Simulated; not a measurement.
Mg2+, 10 electrons, occupied as [He] 2s2 2p5 3s1 (not the ground configuration). Method: non-relativistic Kohn-Sham, LDA (Slater exchange, Perdew-Wang correlation), spin-polarised, spherical densities, point nucleus; open shells are filled with parallel spins first; computed with a radial shooting solver on a logarithmic mesh with Libxc functionals.

Normalised radial functions P(r) = r R(r), r in bohr:

```
   r/bohr * 1s up, o 3p up (the largest magnitude, 2.47, reaches the edge; | marks zero, & curves that meet)
  0.00866                             o      *
  0.01101                             o       *
    0.014                             o         *
  0.01779                             o            *
   0.0228                             o              *
  0.02898                             o                 *
  0.03685                             o                    *
  0.04684                             o                      *
  0.05955                             o                         *
  0.07631                             |o                         *
    0.097                             |o                         *
   0.1233                             |o                       *
   0.1568                             | o                   *
   0.2009                             |  o             *
   0.2554                             |  o        *
   0.3246                             |  o   *
   0.4127                             |  &
   0.5247                             |* o
   0.6723                             * o
   0.8547                             &
    1.087                           o *
    1.381                        o    *
     1.77                      o      *
     2.25                      o      *
     2.86                      o      *
    3.636                        o    *
    4.623                           o *
    5.924                            o*
    7.531                             &
```

1s up: eigenvalue -1295.1 eV, 0 radial nodes, <r> = 0.131 bohr, 90 % of the charge inside 0.235 bohr. 3p up (empty): eigenvalue -17.662 eV, 1 radial node at r = 0.848 bohr, <r> = 2.57 bohr, 90 % of the charge inside 3.85 bohr.

Run time: the run behind this took 0.1 s of wall time on one thread (processor not recorded).
